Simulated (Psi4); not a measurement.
Someone meant to run MP2/STO-3G in Psi4 on C2HCl3, charge -1, doublet, at a GFN2-xTB geometry (a state made from the parent by changing its charge; the spin is typed, not shown lowest) (a gas-phase anion, which may not be bound at this level).

Psi4 was given this input:
```
memory 2 GB

molecule mol {
-1 2
Cl
C  1 1.732457
C  2 1.337142 1 119.962349
Cl 3 2.158130 2 115.505700 1 53.391539
Cl 3 1.725102 2 115.431857 1 -179.512845
H  2 1.085266 3 127.817645 5 -3.310258
}

set {
  basis sto-3g
  reference uhf
}

energy('m2p')
print_variables()
```

Output, abridged:

```
Traceback (most recent call last):
  File "psi4", line 375, in <module>
  File "<string>", line 27, in <module>
  File "site-packages/psi4/driver/driver.py", line 461, in energy
  File "site-packages/psi4/driver/task_planner.py", line 255, in task_planner
  File "site-packages/psi4/driver/driver_util.py", line 222, in negotiate_derivative_type
  File "site-packages/psi4/driver/driver_util.py", line 358, in highest_analytic_derivative_available

psi4.driver.p4util.exceptions.MissingMethodError: Method=m2p is not available for any derivative level. Did you mean? mp2 mp3 mp4 efp mp5 mp6 mp7 mp8 mp9 mp20 mp21 mp22 mp23 mp24 mp25 mp26 mp27 mp28 mp29 zlp bop ms0 ms1 ms2 mvs ms2h m05 m06 m11 mp2d g2

Printing out the relevant lines from the Psithon --> Python processed input file:
    H  2 1.085266 3 127.817645 5 -3.310258
    ""","mol")
    core.IO.set_default_namespace("mol")
    core.set_global_option("BASIS", "sto-3g")
    core.set_global_option("REFERENCE", "uhf")
--> energy('m2p')
    print_variables()

!----------------------------------------------------------------------------------!
!                                                                                  !
!  Method=m2p is not available for any derivative level. Did you mean? mp2 mp3 mp4 !
!     efp mp5 mp6 mp7 mp8 mp9 mp20 mp21 mp22 mp23 mp24 mp25 mp26 mp27 mp28 mp29    !
!     zlp bop ms0 ms1 ms2 mvs ms2h m05 m06 m11 mp2d g2                             !
!                                                                                  !
!----------------------------------------------------------------------------------!
```

Problem. Why isn't this the intended calculation, and what should change?

Solution. The method is misspelt. The program stops before any SCF cycle: `psi4.driver.p4util.exceptions.MissingMethodError: Method=m2p is not available for any derivative level. Did you mean? mp2 mp3 mp4 efp mp5 mp6 mp7 mp8 mp9 mp20 mp21 mp22 mp23 mp24 mp25 mp26 mp27 mp28 mp29 zlp bop ms0 ms1 ms2 mvs ms2h m05 m06 m11 mp2d g2`. Mend: mp2.
```diff
-energy('m2p')
+energy('mp2')
 print_variables()
```
The mended run converges to -1439.06982 Eh.
